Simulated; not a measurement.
Ideal-gas functions of GeH₄OSi, SMILES `[O]1[SiH2][GeH2]1` at 800 K and 1 bar, from a frequency run at PBE0-D4/def2-TZVP.

Molar mass 120.73 g/mol, point group Cs (symmetry number 1), electronic degeneracy 1, moments of inertia 30.917, 133.0, 151.416 u Å². Harmonic wavenumbers (cm⁻¹, unscaled): 366, 398, 434, 500, 581, 646, 660, 781, 869, 908, 976, 2147, 2161, 2223, 2237.

Use S(trans) = R[1.5 ln M + 2.5 ln T − 1.1517]; rotational temperatures θ = 24.2544 K / I; S(rot) = R[ln(√π/σ · √(T³/θAθBθC)) + 1.5]; for each mode x = 1.438777 ν̃/T, S = R[x/(eˣ − 1) − ln(1 − e⁻ˣ)] and H = RT x/(eˣ − 1); 1 cm⁻¹ = 0.0119627 kJ/mol; R = 8.31446 J/(mol·K).

Q: By hand: the entropy, in J/(mol·K).

A: Translation 189.2. Rotation: θ = 0.7845, 0.1824, 0.1602 K, giving 116.3. Vibration, mode by mode: 11.94, 11.27, 10.58, 9.47, 8.32, 7.52, 7.36, 6.14, 5.40, 5.10, 4.63, 0.87, 0.85, 0.78, 0.76, in all 91.0. Electronic 0.0. Sum 396.5 J/(mol·K).

Q: By hand: H − E and G − E in kJ/mol, counted from the electronic energy.

A: Zero-point energy ½ × 15887 × 0.0119627 = 95.0; thermal vibration 41.5; translation, rotation and pV give 4 RT = 26.6. H − E = 163.1 kJ/mol, and G − E = 163.1 − 800 × 396.5/1000 = -154.1 kJ/mol.

Vibration gives 23 % of the entropy.

Wall times of runs on this molecule (7 atoms): PBE0-D4/def2-TZVP relaxation, 19 s; PBE0-D4/def2-TZVP vibrational analysis, 70 s. They ran on 2 threads of Arm Neoverse V2. The hosts were shared, so the times are rough. The program was a development build.
